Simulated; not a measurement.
Two members of one family (1-butyl-3-methylimidazolium salts), computed with an electronic-structure code in the gas phase; def2 core potentials for I, no spin–orbit coupling. A negative affinity means that the extra electron isn't bound at that geometry and level; within about 0.2 eV of zero the sign isn't settled. Binding counts from free atoms in the multiplicity of their measured ground term, without zero-point energy. Sets without diffuse functions give affinities that are too small. A dash marks a value that wasn't run or was left out as unsound. The structures are stationary points that may keep the symmetry of their start. Remarks come from the PBE and PBE0 runs and from stability tests at other levels; not every state was tested. A HOMO above zero means that the electron is unbound at that level and held by the basis, or that self-interaction error raises the level; the energy of removing that electron tells which. HOMO above LUMO (over both spins in singlets and doublets, within one spin in higher multiplets; at PBE or PBE0), or a gap under 0.15 eV within one spin, warns that the state may not be the lowest or that an electron is smeared out.

First: 1-butyl-3-methylimidazolium chloride (singlet, charge 0, PBE-D4/def2-SVP geometry).

```
atom   x (Å)   y (Å)   z (Å)
  C1  -0.485  -3.251  -1.777
  C2   0.306  -1.997  -1.405
  C3   0.624  -1.900   0.091
  C4   1.392  -0.641   0.492
  N5   0.669   0.592   0.193
  C6   1.214   1.745  -0.371
  C7   0.320   2.761  -0.175
  N8  -0.775   2.228   0.505
  C9  -1.804   2.984   1.195
 C10  -0.473   0.941   0.869
 H11   0.069  -4.175  -1.510
 H12  -0.700  -3.292  -2.864
 H13  -1.459  -3.285  -1.243
 H14   1.259  -1.967  -1.980
 H15  -0.258  -1.090  -1.714
 H16  -0.314  -1.965   0.687
 H17   1.230  -2.776   0.411
 H18   1.588  -0.623   1.588
 H19   2.360  -0.587  -0.047
 H20   2.179   1.731  -0.884
 H21   0.352   3.810  -0.484
 H22  -2.800   2.529   1.025
 H23  -1.816   4.021   0.812
 H24  -1.570   2.966   2.282
 H25  -1.242   0.217   1.154
Cl26   0.135   1.026   3.150
```

```json
{"level": "PBE-D4/def2-SVP", "HOMO (eV)": "-4.39", "LUMO (eV)": "-0.69", "gap (eV)": "3.69", "vertical IE (eV)": "–", "vertical EA (eV)": "–", "vertical triplet (eV)": "–", "binding per atom (eV)": "4.39"}
{"level": "PBE-D4/def2-TZVP", "HOMO (eV)": "-4.69", "LUMO (eV)": "-1.01", "gap (eV)": "3.68", "vertical IE (eV)": "7.39", "vertical EA (eV)": "-1.21", "vertical triplet (eV)": "3.57", "binding per atom (eV)": "4.34"}
{"level": "r2SCAN-D4/def2-TZVP", "HOMO (eV)": "-4.88", "LUMO (eV)": "-0.83", "gap (eV)": "4.05", "vertical IE (eV)": "–", "vertical EA (eV)": "–", "vertical triplet (eV)": "–", "binding per atom (eV)": "4.22"}
{"level": "PBE0-D4/def2-SVP", "HOMO (eV)": "-5.46", "LUMO (eV)": "0.18", "gap (eV)": "5.63", "vertical IE (eV)": "–", "vertical EA (eV)": "–", "vertical triplet (eV)": "–", "binding per atom (eV)": "4.31"}
{"level": "PBE0-D4/def2-TZVP", "HOMO (eV)": "-5.72", "LUMO (eV)": "-0.12", "gap (eV)": "5.59", "vertical IE (eV)": "7.50", "vertical EA (eV)": "-1.33", "vertical triplet (eV)": "3.63", "binding per atom (eV)": "4.25"}
```

Remarks: HOMO above zero (-1 doublet), gap within one spin near zero at PBE or PBE0 (triplet).

Second: 1-butyl-3-methylimidazolium iodide (singlet, charge 0, PBE-D4/def2-SVP geometry).

| atom | x (Å) | y (Å) | z (Å) |
| --- | --- | --- | --- |
| C1 | -0.9037 | 1.6143 | 3.1851 |
| C2 | -1.0365 | 0.5323 | 2.1137 |
| C3 | 0.2380 | -0.2980 | 1.9382 |
| C4 | 0.1481 | -1.4001 | 0.8859 |
| N5 | -0.1442 | -0.9001 | -0.4576 |
| C6 | -0.8310 | -1.5969 | -1.4437 |
| C7 | -0.6155 | -0.9492 | -2.6325 |
| N8 | 0.2013 | 0.1423 | -2.3669 |
| C9 | 0.8965 | 0.9563 | -3.3467 |
| C10 | 0.5801 | 0.0861 | -1.0586 |
| H11 | -0.6680 | 1.1755 | 4.1769 |
| H12 | -1.8382 | 2.2017 | 3.2933 |
| H13 | -0.0881 | 2.3267 | 2.9393 |
| H14 | -1.8814 | -0.1472 | 2.3658 |
| H15 | -1.3121 | 0.9990 | 1.1419 |
| H16 | 1.1074 | 0.3565 | 1.7063 |
| H17 | 0.5049 | -0.7907 | 2.8976 |
| H18 | 1.1242 | -1.9352 | 0.8107 |
| H19 | -0.6512 | -2.1271 | 1.1381 |
| H20 | -1.4232 | -2.4858 | -1.2133 |
| H21 | -0.9863 | -1.1632 | -3.6385 |
| H22 | 0.8717 | 2.0222 | -3.0495 |
| H23 | 0.4057 | 0.8444 | -4.3301 |
| H24 | 1.9560 | 0.6135 | -3.3923 |
| H25 | 1.0741 | 0.9049 | -0.5312 |
| I26 | 3.2714 | -0.9822 | -1.1318 |

Task: Estimate how these quantities change from the first to the second (second minus first).

Result: 
| level | Δ HOMO (eV) | Δ LUMO (eV) | Δ gap (eV) | Δ vertical IE (eV) | Δ vertical EA (eV) | Δ vertical triplet (eV) | Δ binding per atom (eV) |
| --- | --- | --- | --- | --- | --- | --- | --- |
| PBE-D4/def2-SVP | 0.26 | -0.71 | -0.97 | – | – | – | -0.02 |
| PBE-D4/def2-TZVP | 0.30 | -0.58 | -0.87 | -0.34 | 0.57 | -0.43 | -0.03 |
| r2SCAN-D4/def2-TZVP | 0.27 | -0.62 | -0.88 | – | – | – | -0.03 |
| PBE0-D4/def2-SVP | 0.30 | -0.78 | -1.09 | – | – | – | -0.02 |
| PBE0-D4/def2-TZVP | 0.38 | -0.64 | -1.02 | -0.42 | 0.70 | -0.45 | -0.02 |

Remarks: HOMO above zero (-1 doublet).

Wall time of the runs with 26 atoms in the input: PBE-D4/def2-SVP single point (2 runs), 3.8 to 4.7 s each; PBE0-D4/def2-SVP single point (2 runs), 7 to 8.5 s each; r2SCAN-D4/def2-TZVP single point (2 runs), 18 to 22 s each; PBE-D4/def2-TZVP single point (8 runs), 7.5 to 43 s each; PBE0-D4/def2-TZVP single point (8 runs), 17 to 93 s each; PBE-D4/def2-SVP relaxation (2 runs), 50 to 76 s each. They ran on 4 threads of Arm Neoverse V2. Launch command: `dft run in.yaml --threads 4 --pin off --events-out ev --progress --plain --max-ram 6963MiB`. The times give a sense of scale, and aren't a controlled comparison. The hosts were shared, so the times are rough. The program was a development build.
